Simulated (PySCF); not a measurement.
From one molecule to another.

First species: C5H9NO2Si.
Structure used (GFN2-xTB), in Å, numbered top down from 1:
```xyz
18
C5H9NO2Si angstrom
C     -3.4149   -0.2093   -0.4378
C     -1.9282   -0.2754   -0.4770
C     -1.1112    0.6798   -0.0190
C     -1.6344    1.8686    0.5656
N     -2.0488    2.8269    1.0382
O      0.2331    0.6448   -0.0486
Si     1.2510   -0.4858   -0.5993
O      2.6269    0.2668   -0.2494
C      3.9173   -0.1848   -0.5001
H     -3.7574    0.6966    0.0555
H     -3.8150   -0.2332   -1.4517
H     -3.8130   -1.0754    0.0902
H     -1.4844   -1.1587   -0.9116
H      1.0978   -1.7445    0.1341
H      1.0755   -0.7132   -2.0358
H      4.6157    0.5102   -0.0330
H      4.1107   -0.2228   -1.5750
H      4.0705   -1.1844   -0.0864
```

Second species: C₆H₇F₃Si.
Numbering: `[CH:1]#[C:2][C@@H:3]1[CH2:4][SiH2:5][C@H:6]([F:7])[C:8]1([F:9])[F:10]` (hydrogens: H11 on C1; H12 on C3; H13, H14 on C4; H15, H16 on Si5; H17 on C6)

Levels: PBE0/pcSseg-1 for HOMO energy, LUMO energy and HOMO–LUMO gap. Geometries: GFN2-xTB. Each structure is a single optimised conformer of the isolated species, non-relativistic unless stated; the electronic structure was computed with PySCF and density fitting.

The conformers computed, where there is a choice (atom-mapped SMILES and torsion angles):
- `[CH3:1]/[CH:2]=[C:3](\[C:4]#[N:5])[O:6][SiH2:7][O:8][CH3:9]`: C2–C3–O6–Si7 0°, C3–O6–Si7–O8 180°, O6–Si7–O8–C9 -179°

The conformers of `C#C[C@@H]1C[SiH2][C@H](F)C1(F)F` aren't listed.

Values for the first species:

```
HOMO energy   : -7.31 eV
LUMO energy   : -1.04 eV
HOMO–LUMO gap : 6.27 eV
```

Question: Estimate the same properties for the second species, and the change in each.

Answer: 
```
     property     first    second  second less first
  HOMO energy  -7.31 eV  -7.98 eV           -0.67 eV
  LUMO energy  -1.04 eV   0.10 eV           +1.14 eV
HOMO–LUMO gap   6.27 eV   8.08 eV           +1.81 eV
```

Timing: of two timed runs behind this (PBE0/pcSseg-1 NMR shielding; inputs of 17 to 18 atoms), the shorter took 45 s of wall time and the longer 58 s, on one thread of Arm Neoverse V1. The hosts were shared, so the times are rough.
